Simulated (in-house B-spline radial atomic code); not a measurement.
The outermost shell (largest non-relativistic mean radius) with and without relativity; Dirac values are averaged over j. Computed with a radial B-spline atomic code at the basis-set limit: non-relativistic Hartree-Fock and Dirac-Hartree-Fock, averages of the configuration (point nuclei without relativity, finite nuclei with it).

For ions that NIST doesn't list, the configuration is carried over from the isoelectronic series.

| ion | configuration | outermost shell | radius non-relativistic (bohr) | radius Dirac (bohr) | radius change (%) | level non-relativistic (eV) | level Dirac (eV) | spin-orbit splitting (eV) |
| --- | --- | --- | --- | --- | --- | --- | --- | --- |
| Fl2+ | [Rn] 5f14 6d10 7s2 | 7s | 2.7728 | 2.1077 | -23.987 | -23.869 | -34.257 | - |
| Mc2+ | [Rn] 5f14 6d10 7s2 7p1 | 7p | 3.0162 | 2.7796 | -7.8443 | -20.965 | -22.612 | 7.4336 |
| Lv2+ | [Rn] 5f14 6d10 7s2 7p2 | 7p | 2.8541 | 2.638 | -7.5712 | -22.730 | -24.582 | 9.0447 |
| Ts2+ | [Rn] 5f14 6d10 7s2 7p3 | 7p | 2.7152 | 2.5152 | -7.3691 | -24.488 | -26.578 | 10.8 |
| Og2+ | [Rn] 5f14 6d10 7s2 7p4 | 7p | 2.5942 | 2.407 | -7.2168 | -26.249 | -28.607 | 12.707 |

Cost: 10 timed runs behind this took 0.12 to 2.4 s of wall time each (median 0.99 s), on one thread (processor not recorded).
